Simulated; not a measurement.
All-electron atom: Ds in [Rn] 5f14 6d9 7s1 (a chosen configuration; the ground configuration is not known).

All-electron calculation, scalar-relativistic Kohn-Sham, PBEsol, spin-polarised, spherical densities, point nucleus; open shells are filled with parallel spins first (spin-orbit coupling, left out, can overturn this in heavy ions). Program: a radial shooting solver on a logarithmic mesh with Libxc functionals.

Energy parts (hartree):
total: -44791.5776
kinetic: 59320.0701
electron-nucleus: -119491.1297
Hartree: 16030.6420
exchange-correlation: -651.1601

Orbitals (lengths in bohr, moments of r in powers of bohr; r(max) is where P^2 peaks; r(90%) holds 90 % of the orbital's charge):
| orbital | occ. | eigenvalue (hartree) | r(max) | r(90%) | <r> | <1/r> |
|---|---|---|---|---|---|---|
| 1s up | 1 | -6768.296 | 0.005467 | 0.0192 | 0.01008 | 182.7 |
| 1s down | 1 | -6768.295 | 0.005467 | 0.0192 | 0.01008 | 182.7 |
| 2s up | 1 | -1365.732 | 0.03531 | 0.0670 | 0.04237 | 42.96 |
| 2s down | 1 | -1365.731 | 0.03531 | 0.0670 | 0.04237 | 42.96 |
| 2p up | 3 | -1031.832 | 0.03265 | 0.0700 | 0.04256 | 30.60 |
| 2p down | 3 | -1031.831 | 0.03265 | 0.0700 | 0.04256 | 30.60 |
| 3s up | 1 | -363.7033 | 0.1021 | 0.163 | 0.1106 | 15.30 |
| 3s down | 1 | -363.7026 | 0.1021 | 0.163 | 0.1106 | 15.30 |
| 3p up | 3 | -274.5824 | 0.1106 | 0.180 | 0.1202 | 11.96 |
| 3p down | 3 | -274.5817 | 0.1106 | 0.180 | 0.1202 | 11.96 |
| 3d up | 5 | -219.8968 | 0.09152 | 0.171 | 0.1108 | 10.80 |
| 3d down | 5 | -219.8958 | 0.09152 | 0.171 | 0.1108 | 10.80 |
| 4s up | 1 | -102.5514 | 0.2266 | 0.338 | 0.2362 | 6.672 |
| 4s down | 1 | -102.5502 | 0.2266 | 0.338 | 0.2362 | 6.672 |
| 4p up | 3 | -73.77494 | 0.2532 | 0.381 | 0.2648 | 5.422 |
| 4p down | 3 | -73.77373 | 0.2532 | 0.381 | 0.2648 | 5.422 |
| 4d up | 5 | -52.96094 | 0.2559 | 0.402 | 0.2734 | 4.856 |
| 4d down | 5 | -52.95956 | 0.2559 | 0.402 | 0.2734 | 4.857 |
| 4f up | 7 | -33.33092 | 0.2159 | 0.396 | 0.2602 | 4.502 |
| 4f down | 7 | -33.32960 | 0.2159 | 0.396 | 0.2602 | 4.502 |
| 5s up | 1 | -25.91935 | 0.4528 | 0.658 | 0.4680 | 3.145 |
| 5s down | 1 | -25.91678 | 0.4528 | 0.658 | 0.4680 | 3.145 |
| 5p up | 3 | -16.41701 | 0.5187 | 0.767 | 0.5419 | 2.568 |
| 5p down | 3 | -16.41455 | 0.5187 | 0.767 | 0.5419 | 2.568 |
| 5d up | 5 | -8.91424 | 0.5716 | 0.885 | 0.6139 | 2.186 |
| 5d down | 5 | -8.91149 | 0.5716 | 0.885 | 0.6138 | 2.186 |
| 5f up | 7 | -2.04255 | 0.6399 | 1.14 | 0.7527 | 1.728 |
| 5f down | 7 | -2.03767 | 0.6398 | 1.14 | 0.7519 | 1.730 |
| 6s up | 1 | -4.39416 | 0.9071 | 1.37 | 0.9708 | 1.405 |
| 6s down | 1 | -4.38516 | 0.9068 | 1.37 | 0.9698 | 1.407 |
| 6p up | 3 | -1.94308 | 1.110 | 1.76 | 1.231 | 1.065 |
| 6p down | 3 | -1.92516 | 1.108 | 1.76 | 1.228 | 1.069 |
| 6d up | 5 | -0.22429 | 1.499 | 3.02 | 1.942 | 0.6718 |
| 6d down | 4 | -0.19119 | 1.489 | 3.03 | 1.941 | 0.6754 |
| 7s up | 1 | -0.31593 | 2.208 | 3.84 | 2.611 | 0.4855 |
| 7s down | 0 | -0.27796 | 2.208 | 3.92 | 2.646 | 0.4807 |

The highest occupied level is 6d down at -5.202 eV. The configuration is held as typed, so some empty levels lie below it. Summed over all electrons, <r^2> = 79.25 bohr^2, which gives a Langevin (diamagnetic) susceptibility term of -62.8 x 10^-6 cm^3/mol. The density falls to 0.001 e/bohr^3 at r = 4.42 bohr. Spin moment in Bohr magnetons: 2.

Time and hardware: the run behind this took 0.33 s of wall time on one thread (processor not recorded).
